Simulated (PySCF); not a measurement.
Gas-phase reaction: SnO + 3 CH3COOH + 3 CO → Sn(CH3)4 + 5 CO2

Energies from PySCF, thermal terms from the rigid-rotor harmonic-oscillator model, ideal gas at 1 bar. † marks an energy on the PBE0/def2-TZVP geometry and frequencies; other levels use their own. All species are closed-shell singlets. B3LYP is the form with VWN-RPA correlation. Sn: scalar-relativistic def2 core potential, no spin-orbit coupling.

HF/def2-TZVP† gives ΔH°(298 K) = -367 kJ.

### Question
What do BLYP/def2-TZVP†, PBE/def2-SVP, B3LYP/def2-TZVP† give?

### Answer
BLYP/def2-TZVP†: -430 kJ; PBE/def2-SVP: -522 kJ; B3LYP/def2-TZVP†: -428 kJ. For scale, ΔH°(298 K) is -367 kJ at this level, -402 kJ at ωB97M-V/def2-TZVP†, and runs from -524 to -367 kJ over the 15 levels computed.
